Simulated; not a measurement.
Problem. These are the eigenvalues of the occupied orbitals of an atom or ion with whole-number occupations (Ry). Calculated with a radial shooting solver on a logarithmic mesh with Libxc functionals: scalar-relativistic Kohn-Sham, PBE, spin-unpolarised, spherical densities, point nucleus.

| orbital | eigenvalue |
|---|---|
| 1s | -7634.827 |
| 2s | -1905.623 |

Which element is it, and in what charge state? The configuration may be excited.

Solution. Z = 84, polonium, charge +80: Po80+ in [He] 2s2. The 1s level, -3817.4 hartree, gives Z - s = 87.4 by -(Z - s)^2/2, which with screening and relativity narrows Z to a few neighbours, and the depths must fix Z and the occupations together.

Cost: the run behind this took 0.03 s of wall time on one thread (processor not recorded).
